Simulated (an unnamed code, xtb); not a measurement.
One start, two levels: Ta(O)F2 (intended: SMILES [O]=[Ta]([F])[F]), bond Ta1-F4 stretched by 0.5 A.

```xyz
4

Ta     0.0804     0.0767     0.0335
O      0.4051     0.9405    -1.4249
F      1.0191     0.6033     1.5042
F     -1.5046    -1.6203    -0.1129
```
Charge 0, spin multiplicity 2.

With GFN2-xTB in xtb the first stationary point (minimum) lies 57.6 kJ/mol below the start; the intended bonds are there; point group C2v.

Problem. What does PBE0/def2-TZVP with def2 ECPs, unrestricted as run in the unnamed code give from the same start?

Solution. The same connectivity: the first stationary point (very flat minimum (lowest mode 9 cm⁻¹; its symmetry is not resolved)) lies 143.4 kJ/mol below the start; the intended bonds are there; point group C2v.
Distances (Å): Ta1–O2 1.709, Ta1–F3 1.881, Ta1–F4 1.881; angles (°): O2–Ta1–F3 113.9, O2–Ta1–F4 113.9, F3–Ta1–F4 132.2. Spin–orbit coupling is left out, which matters for heavy atoms. The multiplicity was held at 2; other spin states were not compared, and one may lie lower.
GFN2-xTB: This xTB method has no spin polarisation; the multiplicity only sets the occupations.
PBE0: <S²> = 0.76. Bonds are judged by distance (1.2 times the sum of covalent radii, 1.32 for bridging hydrogen, 1.5 where pieces are held stiffly; atoms across a flat four-ring of two O, N, S or halogen bridges, and doubly bridged s-block atoms, are not joined).
